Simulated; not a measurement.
# A basis-limit estimate, worked out

An elementary step of C₂H₇AlOS, closed shell (C₂H₇AlOS ([CH3][O][Al]([CH3])[SH]) → CH₃AlS ([CH3][Al][S]) + CH₄O ([CH3][OH]) (still joined by a long Al–O bond); bonds formed: O2–H5; bonds broken: S4–H5; bonds weakened to dative contacts: Al1–O2). “Start” is the structure reached by relaxing down from the saddle towards the reactants; PBE0-D4/def2-TZVP structures. The saddle:

Al1  (-1.120, -0.032, 0.324)
O2  (0.066, 0.752, -0.848)
C3  (1.452, 1.046, -0.808)
S4  (-2.223, 1.740, 0.321)
H5  (-0.721, 1.603, -0.616)
C6  (-0.780, -1.841, 0.920)
H7  (1.682, 1.719, 0.024)
H8  (2.015, 0.119, -0.686)
H9  (1.747, 1.519, -1.746)
H10  (-1.575, -2.200, 1.577)
H11  (-0.707, -2.524, 0.069)
H12  (0.164, -1.901, 1.470)
(Å)

Program: an electronic-structure code. Basis: def2-TZVPP and def2-QZVPP. Cores are frozen in the correlated methods.

Energies in eV:

| quantity | saddle | start |
| --- | --- | --- |
| Hartree–Fock, triple zeta (X = 3) | -21612.39761 | -21614.37057 |
| Hartree–Fock, quadruple zeta (X = 4) | -21613.09234 | -21615.07746 |
| MP2 correlation, X = 3 | -23.49364 | -22.94480 |
| MP2 correlation, X = 4 | -25.25104 | -24.67360 |
| CCSD(T) correlation, X = 3 | -25.74700 | -25.28618 |

(1) Work out the barrier at the basis limit: extrapolate Hartree–Fock as E(X) = E∞ + A exp(−7.88 √X) and the MP2 correlation as E(X) = E∞ + B X^−2.97 (the exponents that Neese and Valeev fitted for def2-TZVPP and QZVPP), then add CCSD(T) − MP2 in triple zeta.

The T1 diagnostic stays at or below 0.014.

Results:

(1) Each step is linear, so take the differences first (saddle − start): Hartree–Fock 1.97296 (X = 3) and 1.98512 (X = 4); MP2 correlation -0.54884 and -0.57744; CCSD(T) correlation -0.46082.
Two points give E∞ = E(4) + w [E(4) − E(3)], with w = 1/(exp(7.88 (2 − √3)) − 1) = 0.1377 for Hartree–Fock and w = 1/((4/3)^2.97 − 1) = 0.7407 for the correlation.
Hartree–Fock: 1.98512 + 0.1377 × 0.01216 = 1.9868 eV.
MP2 correlation: -0.57744 + 0.7407 × (-0.02860) = -0.5986 eV.
CCSD(T) − MP2: -0.46082 − (-0.54884) = 0.0880 eV.
Sum: 1.9868 + (-0.5986) + 0.0880 = 1.4762 eV, or 34.04 kcal/mol. Plain CCSD(T) in triple zeta gives 1.5121 eV, so the larger basis shifts the result by -0.0359 eV.

Labels in which every atom is bracketed show which atoms are joined, not bond orders.

For scale, one of the runs: CCSD(T)/def2-TZVPP, 275 basis functions, launched by `dft run in.yaml --threads 8 --pin off --events-out ev --progress --plain --max-ram 19148MiB`. Hardware: 8 CPU threads of a Oxide Virtual Turin-like, shared host. Wall time 60 s; peak host memory 7.2 GiB.
